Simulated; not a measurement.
The numbers below are computed, except where a source is named.
All-electron atom: No+ in [Rn] 5f14 6d1 (not the ground configuration). Level of theory: scalar-relativistic Kohn-Sham, PBE, spin-polarised, spherical densities, point nucleus; open shells are filled with parallel spins first (spin-orbit coupling, left out, can overturn this in heavy ions) (a radial shooting solver on a logarithmic mesh with Libxc functionals).

Radial electron density D(r) = 4 pi r^2 rho(r):

```
   r/bohr * D(r) (the largest magnitude, 207, reaches the edge; | marks zero)
0.0007923 |       *
 0.001091 |           *
 0.001503 |               *
 0.002053 |                     *
 0.002827 |                            *
 0.003893 |                                  *
 0.005361 |                                       *
 0.007383 |                                        *
  0.01017 |                                     *
    0.014 |                                  *
  0.01928 |                                     *
  0.02634 |                                               *
  0.03628 |                                                      *
  0.04996 |                                               *
   0.0688 |                                           *
  0.09474 |                                                    *
   0.1305 |                                              *
   0.1797 |                                  *
   0.2474 |                                        *
    0.338 |                          *
   0.4655 |              *
   0.6411 |             *
   0.8829 |        *
    1.216 |    *
    1.674 | *
    2.306 |*
    3.175 *
    4.338 *
    5.974 *
    8.227 *
    11.33 *
```

D(r) has 5 maxima, at r = 0.00676, 0.0363, 0.103, 0.247, 0.564 bohr, and minima at 0.0146, 0.0640, 0.178, 0.500 bohr, inside which lie 1.81, 10.67, 30.23, 63.39 electrons.

Time and hardware: the calculation behind this took 0.27 s of wall time on one thread (processor not recorded).
